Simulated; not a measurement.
C3H8N, charge -1, singlet, at a GFN2-xTB geometry (a state made from the parent by changing its charge) (a gas-phase anion, which may not be bound at this level); MP2/STO-3G run with an electronic-structure code.

A correct input:

Input for the program:
Input:
```yaml
crystal:
  periodic: [false, false, false]
  atoms:
    - {symbol: C, position_ang: [1.49656741, 0.65737839, 0.26214339]}
    - {symbol: C, position_ang: [0.61023870, -0.58556102, -0.14877803]}
    - {symbol: N, position_ang: [-0.64451027, -0.33232334, -0.69933552]}
    - {symbol: C, position_ang: [-1.56765804, 0.11016629, 0.25612511]}
    - {symbol: H, position_ang: [2.47787477, 0.33959741, 0.62663103]}
    - {symbol: H, position_ang: [1.62968732, 1.30947445, -0.59978361]}
    - {symbol: H, position_ang: [0.99771043, 1.22067626, 1.04843187]}
    - {symbol: H, position_ang: [1.20936784, -1.15145308, -0.88689697]}
    - {symbol: H, position_ang: [0.58127136, -1.22689797, 0.80281889]}
    - {symbol: H, position_ang: [-1.41794612, 1.16460312, 0.67191495]}
    - {symbol: H, position_ang: [-1.62321626, -0.53509755, 1.19684204]}
    - {symbol: H, position_ang: [-2.57806597, 0.11345894, -0.18155247]}
basis:
  gaussian:
    orbitals: STO-3G
total_charge: -1
magnetization: {spin_polarized: false}
correlation: {method: mp2}
```

It converges to -170.55750 Eh.

Edit:
```diff
 crystal:
-  periodic: [false, false, false]
   atoms:
```

Question: Predict the outcome of the edited job.

Answer: periodic was left out. The program stops before any SCF cycle: `Error: YAML parse error: error: line 2 column 3: crystal: missing field 'lattice' (a structure is typed as 'lattice' and 'atoms', a molecule's as 'atoms' in Å alone, or read from a run's directory, 'checkpoint')`.

Edit:
```diff
-    - {symbol: H, position_ang: [-1.62321626, -0.53509755, 1.19684204]}
+    - {symbol: H, position_ang: [-1.58432551, -0.08341286, 0.53834019]}
```

Question: What happens when this is run?

Answer: Two atoms were placed far too close. The run ends without an error, but with the wrong result: -167.78095 Eh against -170.55750 Eh for the correct input (2.78 Eh).

Edit:
```diff
 total_charge: -1
-magnetization: {spin_polarized: false}
+magnetization: {spin_polarized: true, initial_magnetization: 2}
 correlation: {method: mp2}
```

Question: What does the program do after this edit?

Answer: 2 unpaired electrons were typed, another state of the same parity. The run ends without an error, but with the wrong result: -170.18964 Eh against -170.55750 Eh for the correct input (230.8 kcal/mol). Signs: <S^2> 2.02 in place of 0.00.

Edit:
```diff
     orbitals: STO-3G
-total_charge: -1
-magnetization: {spin_polarized: false}
 correlation: {method: mp2}
```

Question: What does the program do after this edit?

Answer: The charge and spin lines were left out, so the charge defaults to 0 and the neutral doublet radical is run. The run ends without an error, but with the wrong result: -170.75115 Eh against -170.55750 Eh for the correct input (-121.5 kcal/mol). Signs: <S^2> 0.75 in place of 0.00.
